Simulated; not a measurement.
Ideal-gas functions of ClH5Si3, SMILES `Cl[SiH]1[SiH2][SiH2]1` at 298.15 K and 1 bar, from a frequency run at PBE0-D4/def2-TZVP.

Molar mass 124.75 g/mol, point group Cs (symmetry number 1), electronic degeneracy 1, moments of inertia 118.599, 335.7, 400.687 u Å². Harmonic wavenumbers (cm⁻¹, unscaled): 72, 94, 255, 268, 336, 390, 449, 468, 548, 588, 615, 624, 659, 744, 883, 884, 2218, 2218, 2226, 2241, 2249.

Use S(trans) = R[1.5 ln M + 2.5 ln T − 1.1517]; rotational temperatures θ = 24.2544 K / I; S(rot) = R[ln(√π/σ · √(T³/θAθBθC)) + 1.5]; for each mode x = 1.438777 ν̃/T, S = R[x/(eˣ − 1) − ln(1 − e⁻ˣ)] and H = RT x/(eˣ − 1); 1 cm⁻¹ = 0.0119627 kJ/mol; R = 8.31446 J/(mol·K).

**Question.** By hand: the entropy, in J/(mol·K).

**Answer.** Translation 169.0. Rotation: θ = 0.2045, 0.0723, 0.0605 K, giving 117.5. Vibration, mode by mode: 17.15, 14.96, 7.10, 6.73, 5.15, 4.18, 3.34, 3.11, 2.29, 1.97, 1.78, 1.72, 1.50, 1.08, 0.63, 0.62, 0.00, 0.00, 0.00, 0.00, 0.00, in all 73.3. Electronic 0.0. Sum 359.8 J/(mol·K).

**Question.** By hand: H − E and G − E in kJ/mol, counted from the electronic energy.

**Answer.** Zero-point energy ½ × 19029 × 0.0119627 = 113.8; thermal vibration 12.3; translation, rotation and pV give 4 RT = 9.9. H − E = 136.0 kJ/mol, and G − E = 136.0 − 298.15 × 359.8/1000 = 28.7 kJ/mol.

Vibration gives 20 % of the entropy, 32.1 J/(mol·K) of it from the modes under 150 cm⁻¹: soft modes count most, and the harmonic formula is weakest for them.

Wall-clock times of runs on this molecule (9 atoms): PBE0-D4/def2-TZVP relaxation, 46 s; PBE0-D4/def2-TZVP vibrational analysis, 2.7 min. They ran on 2 threads of Arm Neoverse V2. The hosts were shared, and the program was a development build.
